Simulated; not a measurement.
C10H24Cu2N6⁻, that is Cu2(guanMe)2 with one electron more. Total charge -1; doublet. Geometry r2SCAN-D4/def2-SVP, that of the neutral singlet; atoms count from 1.

```xyz
42

Cu   -0.1540    0.1418    1.1754
N    -0.2315   -1.7271    1.3174
C    -1.1024   -2.3586    2.2924
C     0.3138   -2.4645    0.3385
N     0.4914   -3.8340    0.5282
C     0.1590   -4.7921   -0.4992
C     1.0163   -4.3660    1.7637
N     0.6913   -1.9022   -0.8193
C     1.7263   -2.5308   -1.6202
Cu    0.1471   -0.1428   -1.1764
N    -0.4136    1.6347   -1.3890
C    -1.1959    2.0291   -2.5468
C    -0.3169    2.4641   -0.3392
N    -0.4899    3.8342   -0.5282
C     0.1194    4.5289   -1.6378
C    -1.2869    4.6304    0.3745
N    -0.0559    1.9931    0.8893
C     0.5671    2.8595    1.8738
H    -0.6026   -2.5534    3.2611
H    -1.5091   -3.3201    1.9307
H    -1.9550   -1.6933    2.5064
H     1.0475   -5.3034   -0.9187
H    -0.3676   -4.2849   -1.3181
H    -0.5132   -5.5703   -0.0900
H     1.8746   -5.0331    1.5552
H     1.3717   -3.5424    2.3968
H     0.2689   -4.9498    2.3366
H     2.3912   -1.7544   -2.0333
H     1.3254   -3.0958   -2.4840
H     2.3489   -3.2268   -1.0295
H    -0.5746    2.3847   -3.3917
H    -1.9213    2.8283   -2.3101
H    -1.7639    1.1601   -2.9179
H     0.6935    5.4010   -1.2702
H    -0.6194    4.9002   -2.3752
H     0.8164    3.8561   -2.1544
H    -1.8150    3.9720    1.0764
H    -0.6863    5.3546    0.9590
H    -2.0445    5.2040   -0.1928
H    -0.1505    3.2641    2.6136
H     1.3166    2.2859    2.4435
H     1.0835    3.7188    1.4093
```

Single mean-field runs in def2-TZVP are fitted with def2-universal-jkfit. The highest occupied level of the charge -1 doublet lies above zero (up to 2.30 eV). By energy differences it is unbound by 1.34 eV (vertical, against the charge 0 singlet, at PBE0-D4/def2-TZVP) and held by the finite basis.

(1) Estimate the Mulliken populations of the heavy atoms from the PBE0/def2-TZVP orbitals of the program.

(2) Where does the spin sit?

(3) And the Mayer bond orders between heavy atoms (over 0.3)?

Results:

(1) 
| atom | charge (e) | spin (α − β) | d electrons |
| --- | --- | --- | --- |
| Cu1 | -0.87 | 0.63 | 9.66 |
| N2 | -0.14 | 0.01 | – |
| C3 | -0.10 | -0.18 | – |
| C4 | 0.49 | -0.11 | – |
| N5 | -0.14 | 0.00 | – |
| C6 | -0.26 | -0.06 | – |
| C7 | -0.26 | -0.06 | – |
| N8 | -0.14 | 0.01 | – |
| C9 | -0.10 | -0.18 | – |
| Cu10 | -0.87 | 0.63 | 9.66 |
| N11 | -0.14 | 0.01 | – |
| C12 | -0.10 | -0.18 | – |
| C13 | 0.49 | -0.11 | – |
| N14 | -0.14 | 0.00 | – |
| C15 | -0.26 | -0.06 | – |
| C16 | -0.26 | -0.06 | – |
| N17 | -0.14 | 0.01 | – |
| C18 | -0.10 | -0.18 | – |
Mulliken values depend strongly on the basis.

(2) Summed by element: Cu 1.26, N 0.06, C -1.19, H 0.87, of 1 unpaired in all. Largest on single atoms: Cu1 0.63, Cu10 0.63, C3 -0.18.

(3) Cu1–N2 0.71 (1.88 Å); Cu1–Cu10 1.02 (2.39 Å); Cu1–N17 0.71 (1.88 Å); N8–Cu10 0.71 (1.88 Å); Cu10–N11 0.71 (1.88 Å); N2–C3 0.98 (1.45 Å); N2–C4 1.44 (1.34 Å); C4–N5 1.13 (1.39 Å); C4–N8 1.44 (1.34 Å); N5–C6 0.98 (1.44 Å); N5–C7 0.98 (1.44 Å); N8–C9 0.98 (1.45 Å); N11–C12 0.98 (1.45 Å); N11–C13 1.44 (1.34 Å); C13–N14 1.13 (1.39 Å); C13–N17 1.44 (1.34 Å); N14–C15 0.98 (1.44 Å); N14–C16 0.98 (1.44 Å); N17–C18 0.98 (1.45 Å).
